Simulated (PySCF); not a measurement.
## At²⁺: ionisation energy

At²⁺ [Xe] 4f14 5d10 6s2 6p3 (4S) → At³⁺ [Xe] 4f14 5d10 6s2 6p2 (3P), as a difference of total energies. All numbers are calculated (PySCF 2.14, scalar relativity through the core potential, in aug-cc-pVTZ-PP with ECP60MDF (6s5p4d2f, 55 functions)). Correlated levels: valence: 5s2 5p6 5d10 frozen. The calculations carry no spin-orbit coupling.

```csv
method,ionisation energy (eV),difference from reference (eV)
UHF,28.233,+1.653
MP2 (valence),28.591,+2.011
SCS-MP2 (valence),28.483,+1.903
CCSD (valence),28.599,+2.019
CCSD(T) (valence),28.616,+2.036
```

Reference: 26.58 ± 0.05 eV (semi-empirical (NIST evaluation); NIST Atomic Spectra Database, ionization energies).

Spin-orbit coupling is strong in these open shells (close to jj coupling). The scalar numbers leave it out and a first-order estimate fails, so it can dominate the gap to the real levels.

Errors of the correlated levels include the incompleteness of this basis and the frozen core.
